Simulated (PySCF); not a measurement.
A PySCF script (with the pyscf-properties extension) for the NMR shieldings of Cu(acnac)(AsMe3) (CC1=CC(C)=[NH]->[Cu]([O]1)<-[As](C)(C)C, C8H17AsCuNO), on a PBE0-D3(BJ)/def2-SVP geometry:

```python
import basis_set_exchange as bse
import numpy as np
from pyscf import gto, dft
from pyscf.prop import nmr

atoms = """
Cu   -0.789012    0.387004   -0.379601
O     1.105031   -0.051492    0.265293
C     1.924453    0.880204    0.502441
C     3.285852    0.441723    0.991717
C     1.690965    2.259793    0.349816
C     0.512250    2.894217   -0.108874
C     0.551748    4.398939   -0.233442
N    -0.599010    2.278309   -0.456998
H     3.951615    1.278865    1.239195
H     3.160067   -0.198619    1.878442
H     3.762985   -0.178977    0.216676
H     2.519573    2.921103    0.605361
H     1.389399    4.839817    0.321937
H    -0.385723    4.843566    0.135403
H     0.659765    4.683892   -1.292994
H    -1.316509    2.933501   -0.754457
As   -1.549237   -1.755590   -0.354435
C    -3.140668   -2.535594   -1.160271
C    -0.150028   -2.902058   -1.063650
C    -1.672074   -2.447662    1.458891
H    -3.179766   -3.620192   -0.980436
H    -3.128252   -2.345950   -2.242921
H    -4.036844   -2.062220   -0.734755
H    -0.100644   -2.788260   -2.155690
H     0.794590   -2.543892   -0.629840
H    -0.319785   -3.958375   -0.808818
H    -0.745063   -2.173913    1.982082
H    -2.519884   -1.979689    1.978715
H    -1.795283   -3.540618    1.461734
"""
names = {"Cu": "pcSseg-2", "O": "pcSseg-1", "C": "pcSseg-1", "N": "pcSseg-1", "H": "pcSseg-1", "As": "pcSseg-1"}
basis = {el: gto.basis.parse(bse.get_basis(n, elements=[el], fmt="nwchem")) for el, n in names.items()}
mol = gto.M(atom=atoms, basis=basis, charge=0, verbose=0)
mf = dft.RKS(mol, xc="PBE")
mf.grids.level = 2
mf.grids.alignment = dft.numint.BLKSIZE   # the property module wants whole blocks of grid points
mf.conv_tol = 1e-9
mf.kernel()

calc = nmr.RKS(mf)   # GIAO
sigma = calc.kernel()   # uncoupled for a functional without exact exchange
for i, s in enumerate(sigma):   # ppm
    print("%2d %-2s %9.2f" % (i, mol.atom_pure_symbol(i), np.trace(s) / 3))
```

**Question.** Give the expected output.

**Answer.** 
```
 0 Cu    527.70
 1 O     -43.88
 2 C      -2.60
 3 C     149.96
 4 C      80.98
 5 C      15.00
 6 C     150.38
 7 N      74.40
 8 H      29.58
 9 H      29.36
10 H      29.23
11 H      26.25
12 H      29.67
13 H      29.65
14 H      28.91
15 H      24.94
16 As   1313.91
17 C     162.64
18 C     164.47
19 C     163.20
20 H      30.25
21 H      30.09
22 H      30.11
23 H      30.15
24 H      29.06
25 H      30.48
26 H      29.81
27 H      30.03
28 H      30.40
```

These numbers come from an equivalent density-fitted implementation of the same equations, which agrees with the script to about 0.01 ppm for H and up to a few tenths of a ppm for heavy atoms, so last digits may differ.

**Question.** Turn these shieldings into chemical shifts. Referencing at the same level of theory: ¹⁷O (σref 334.63) vs H2O; ¹³C (σref 180.03) and ¹H (σref 31.20) against TMS; NH3 for ¹⁵N (σref 265.06); ⁷⁵As (σref 1871.14) vs AsH3.

**Answer.** Averaging equivalent atoms: O 1: 378.5; C 2: 182.6; C 5: 165.0; C 4: 99.1; C 3: 30.1; C 6: 29.6; C 17/18/19: 16.6; N 7: 190.7; H 15: 6.25; H 11: 4.95; H 8/9/10: 1.81; H 12/13/14: 1.79; H 20/21/22/23/24/25/26/27/28: 1.16; As 16: 557 ppm. No reference was computed at this level for Cu. Unscaled 17O shifts of doubly bonded oxygen tend to come out too high, by tens of ppm or more. Experimental scales use liquid or dissolved standards, which lie at an offset from isolated NH3 (liquid NH3: subtract about 20 ppm) and H2O (liquid H2O: subtract about 36 ppm). Unscaled 15N shifts of sp2 nitrogen often come out too high even then, by a few to some tens of ppm.

Relativistic effects, spin–orbit coupling among them, are left out; they matter for As and for the light atoms bonded to it.

Size and cost of the density-fitted run: 369 basis functions; peak memory 2.9 GiB.

Time and hardware: the PBE/pcSseg-1 Cu:pcSseg-2 NMR shielding run behind this (29 atoms in its input) took 1.9 min on 2 threads of Intel Xeon 6975P-C. The host was shared with other jobs, which can slow a run.
